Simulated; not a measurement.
## A basis-limit estimate, worked out

An elementary step of C$_{3}$H$_{9}$Al, closed shell (C₃H₉Al ([CH3][CH2][CH2][AlH2]) → C₃H₆ (C=CC) + AlH₃; Al–C, C–H broken or loosened, Al–H formed or tightened). “Start” and “end” are the PBE0-D4/def2-TZVP structures reached by relaxing down either side of its saddle point, with the molecules still in contact.

Program: an electronic-structure code. Basis: def2-TZVPP and def2-QZVPP. Cores are frozen in the correlated methods.

Energies in eV:

| quantity | end | start |
| --- | --- | --- |
| Hartree–Fock, triple zeta (X = 3) | -9817.08295 | -9817.74096 |
| Hartree–Fock, quadruple zeta (X = 4) | -9817.43654 | -9818.09429 |
| MP2 correlation, X = 3 | -16.69385 | -16.82668 |
| MP2 correlation, X = 4 | -17.74977 | -17.88800 |
| CCSD(T) correlation, X = 3 | -18.88869 | -18.93834 |

Problem. Work out the step energy at the basis limit: extrapolate Hartree–Fock as E(X) = E∞ + A exp(−7.88 √X) and the MP2 correlation as E(X) = E∞ + B X^−2.97 (the exponents that Neese and Valeev fitted for def2-TZVPP and QZVPP), then add CCSD(T) − MP2 in triple zeta.

Solution. Each step is linear, so take the differences first (end − start): Hartree–Fock 0.65801 (X = 3) and 0.65775 (X = 4); MP2 correlation 0.13283 and 0.13823; CCSD(T) correlation 0.04965.
Two points give E∞ = E(4) + w [E(4) − E(3)], with w = 1/(exp(7.88 (2 − √3)) − 1) = 0.1377 for Hartree–Fock and w = 1/((4/3)^2.97 − 1) = 0.7407 for the correlation.
Hartree–Fock: 0.65775 + 0.1377 × (-0.00026) = 0.6577 eV.
MP2 correlation: 0.13823 + 0.7407 × 0.00540 = 0.1422 eV.
CCSD(T) − MP2: 0.04965 − 0.13283 = -0.0832 eV.
Sum: 0.6577 + 0.1422 + (-0.0832) = 0.7167 eV, or 16.53 kcal/mol. Plain CCSD(T) in triple zeta gives 0.7077 eV, so the larger basis shifts the result by 0.0090 eV.

T1 diagnostic: at most 0.015.

Such eliminations are a main way in which metal alkyl precursors decompose in metal-organic vapour deposition.

Labels in which every atom is bracketed show which atoms are joined, not bond orders.

For scale, one of the runs: CCSD(T)/def2-TZVPP, 261 basis functions (an equivalent command: `dft run in.yaml --threads 4`). Time: 100 s of wall clock on 4 CPU threads; the host was shared. Peak host memory: 6.1 GiB.
